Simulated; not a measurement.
`CC[SiH2][SnH3]` and `CC[SiH2]C#N` differ in one atom or group.

PBE0-D4/def2-TZVP geometries, multiplicity 1. Each molecule was computed in one conformer, which needn't be the lowest.

Elements past krypton have def2 core potentials.

```csv
property,`CC[SiH2][SnH3]`
LUMO energy (PBE/def2-TZVPP) / eV,-0.76
size of the dipole moment (PBE/def2-TZVPP) / D,1.39
HOMO energy (ωB97M-V/def2-TZVPP) / eV,-9.64
LUMO energy (PBE0/def2-TZVPP) / eV,0.01
size of the dipole moment (ωB97M-V/def2-TZVPP) / D,1.36
HOMO–LUMO gap (B3LYP/def2-TZVPP) / eV,7.25
```

Problem. What does the change do to each property? (Estimate.)

Solution. Computed: 
```json
{"property": "LUMO energy (PBE/def2-TZVPP) / eV", "`CC[SiH2]C#N`": "-1.43", "shift": "-0.67"}
{"property": "size of the dipole moment (PBE/def2-TZVPP) / D", "`CC[SiH2]C#N`": "3.95", "shift": "2.56"}
{"property": "HOMO energy (ωB97M-V/def2-TZVPP) / eV", "`CC[SiH2]C#N`": "-11.28", "shift": "-1.64"}
{"property": "LUMO energy (PBE0/def2-TZVPP) / eV", "`CC[SiH2]C#N`": "-0.48", "shift": "-0.49"}
{"property": "size of the dipole moment (ωB97M-V/def2-TZVPP) / D", "`CC[SiH2]C#N`": "3.99", "shift": "2.63"}
{"property": "HOMO–LUMO gap (B3LYP/def2-TZVPP) / eV", "`CC[SiH2]C#N`": "8.14", "shift": "0.89"}
```

With PBE0 the HOMO falls by 1.42 eV and the LUMO falls by 0.49 eV, so the gap widens by about 0.93 eV. PBE moves the HOMO by -1.17 eV and ωB97M-V by -1.64 eV. Dipoles are sizes alone; their direction can turn.

B3LYP here is the variant with VWN-RPA as its local correlation; programs differ in this.

Positive LUMOs are unbound, so they and the gaps depend on the basis.

Wall-clock times of runs on species here (12 to 14 atoms): PBE0-D4/def2-TZVPP single point (2 runs), 1.6 to 2.1 s each on 2 to 4 threads, plus one NVIDIA H100 GPU for one of the runs; PBE0-D4/def2-TZVP vibrational analysis, 2.6 min on 4 threads. They ran on AMD EPYC 7R13 or Arm Neoverse V2 (where recorded). Some hosts and some GPUs were shared with other jobs. The program was a development build.
